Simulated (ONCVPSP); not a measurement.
## astatine (At): ONCV pseudisation with PBE, scalar-relativistic reference atom.

ONCVPSP 4.0.1 input, shortened (lines: element, Z, core and valence counts, functional; n l f; lmax; l rc ep ncon nbas qcut; lloc lpopt rc5 dvloc0; l nproj debl; icmod fcfact rcfact), PBE, scalar-relativistic:

```
  At 85.00   13    2        4      upf
    1    0    2.00
    2    0    2.00
    2    1    6.00
    3    0    2.00
    3    1    6.00
    3    2   10.00
    4    0    2.00
    4    1    6.00
    4    2   10.00
    4    3   14.00
    5    0    2.00
    5    1    6.00
    5    2   10.00
    6    0    1.75
    6    1    5.25
    1
    0    1.85    0.00    3    5    2.90
    1    1.95    0.00    4    9    5.10
    0    5    1.85    0.00
    0    0    0.70
    1    2    1.30
    0    0.00    0.00
```

**Question.** Estimate the cutoffs (Ha) at which the residual kinetic energy of the hardest occupied pseudo-wave falls to 1 and 0.1 mHa per electron.

**Answer.** 15 Ha and 28 Ha.

**Question.** Does the potential have ghost states?

**Answer.** No bound ghost flagged; no localised positive-energy state flagged.

**Question.** Which valence shell sets the plane-wave cutoff?

**Answer.** 6s: 15 Ha for 1 mHa per electron, against 8 Ha for 6p.

**Question.** Tests: 6s2 6p5; 6s2 6p4; 6s2 6p3; 6s1 6p6. Which has the largest error in its energy relative to the reference configuration, and how large is it?

**Answer.** 6s2 6p3, with -27 meV (all-electron minus pseudo) on +26.00 eV.

Run time: the ONCVPSP run behind this needed 3.7 s of wall time on one thread (processor not recorded).
